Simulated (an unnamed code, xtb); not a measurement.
# C7H12: 9 structures ranked

9 gas-phase structures of C7H12, from a drawn sample of its isomers (lower ones may exist). Each was relaxed with GFN2-xTB; where two conformers were screened, the lower at r2SCAN-D4/def2-SVP//GFN2-xTB is listed:

A. `CCC1=CCCC1`, a singlet
B. `C1CC(C2CC2)C1`, a singlet
C. `CC1CC2(CC2)C1`, a singlet
D. `CCC1=CC[C@@H]1C`, a singlet
E. `C[C@@H]1C[C@@H]2C[C@@H]2C1`, a singlet
F. `C=CC1CCCC1`, a singlet
G. `C[C@@H]1[C@H]2C[C@@H](C)[C@@H]12`, a singlet
H. `C[C@]12CCC[C@H]1C2`, a singlet
I. `C=C1CCCCC1`, a singlet

Task: Make a reasoned guess at their ranking by r2SCAN-D4/def2-SVP//GFN2-xTB single-point energy.

Result: Calculated order at r2SCAN-D4/def2-SVP//GFN2-xTB: I (0.0), A (14.6), H (22.1), F (40.1), E (43.2), D (109.5), G (123.6), C (123.8), B (131.4) kJ/mol. Less than 1 kcal/mol parts F and E; G and C, so the order within those pairs means little.

Energies above the lowest of each column, in kJ/mol; the last columns are at r2SCAN-D4/def2-SVP geometries and were run for some of them only (a dash: not run or not comparable):

```json
{"structure": "I", "GFN2-xTB": "9.4", "HF/STO-3G": "11.3", "r2SCAN-D4/def2-SVP//GFN2-xTB": "0.0", "r2SCAN-D4/def2-SVP": "0.0", "CCSD(T)/def2-SVP + ΔMP2/def2-TZVPP": "0.0"}
{"structure": "A", "GFN2-xTB": "16.9", "HF/STO-3G": "15.8", "r2SCAN-D4/def2-SVP//GFN2-xTB": "14.6", "r2SCAN-D4/def2-SVP": "13.7", "CCSD(T)/def2-SVP + ΔMP2/def2-TZVPP": "12.2"}
{"structure": "H", "GFN2-xTB": "0.0", "HF/STO-3G": "0.0", "r2SCAN-D4/def2-SVP//GFN2-xTB": "22.1", "r2SCAN-D4/def2-SVP": "22.9", "CCSD(T)/def2-SVP + ΔMP2/def2-TZVPP": "35.4"}
{"structure": "F", "GFN2-xTB": "40.3", "HF/STO-3G": "43.3", "r2SCAN-D4/def2-SVP//GFN2-xTB": "40.1", "r2SCAN-D4/def2-SVP": "39.9", "CCSD(T)/def2-SVP + ΔMP2/def2-TZVPP": "31.1"}
{"structure": "E", "GFN2-xTB": "12.2", "HF/STO-3G": "17.9", "r2SCAN-D4/def2-SVP//GFN2-xTB": "43.2", "r2SCAN-D4/def2-SVP": "42.8", "CCSD(T)/def2-SVP + ΔMP2/def2-TZVPP": "53.6"}
{"structure": "D", "GFN2-xTB": "104.4", "HF/STO-3G": "141.5", "r2SCAN-D4/def2-SVP//GFN2-xTB": "109.5", "r2SCAN-D4/def2-SVP": "108.5", "CCSD(T)/def2-SVP + ΔMP2/def2-TZVPP": "107.5"}
{"structure": "G", "GFN2-xTB": "88.6", "HF/STO-3G": "130.6", "r2SCAN-D4/def2-SVP//GFN2-xTB": "123.6", "r2SCAN-D4/def2-SVP": "123.4", "CCSD(T)/def2-SVP + ΔMP2/def2-TZVPP": "134.5"}
{"structure": "C", "GFN2-xTB": "68.6", "HF/STO-3G": "108.0", "r2SCAN-D4/def2-SVP//GFN2-xTB": "123.8", "r2SCAN-D4/def2-SVP": "–", "CCSD(T)/def2-SVP + ΔMP2/def2-TZVPP": "–"}
{"structure": "B", "GFN2-xTB": "81.0", "HF/STO-3G": "116.9", "r2SCAN-D4/def2-SVP//GFN2-xTB": "131.4", "r2SCAN-D4/def2-SVP": "–", "CCSD(T)/def2-SVP + ΔMP2/def2-TZVPP": "–"}
```

CCSD(T)/def2-SVP + ΔMP2/def2-TZVPP puts I lowest of those it was run on; GFN2-xTB picks H, HF/STO-3G picks H. CCSD(T)/def2-SVP + ΔMP2/def2-TZVPP orders those it was run on as I (0.0), A (12.2), F (31.1), H (35.4), E (53.6), D (107.5), G (134.5) kJ/mol. Flexible structures stand in one conformer each, not always the lowest. Frequencies (GFN2-xTB) were run for A, D, E, F, G, H, I alone. ΔMP2 is the change of the MP2 energy from the smaller to the larger basis.

Over these structures GFN2-xTB departs from r2SCAN-D4/def2-SVP//GFN2-xTB by 20.0 kJ/mol on average once a common shift is removed. The r2SCAN-D4/def2-SVP//GFN2-xTB energy: about 2.4 s on a shared host (unnamed code, xtb 6.7.1).

Hardware for the timed runs behind this: 4 threads of Arm Neoverse V1. The machines were shared with other jobs. The unnamed code was a development build.
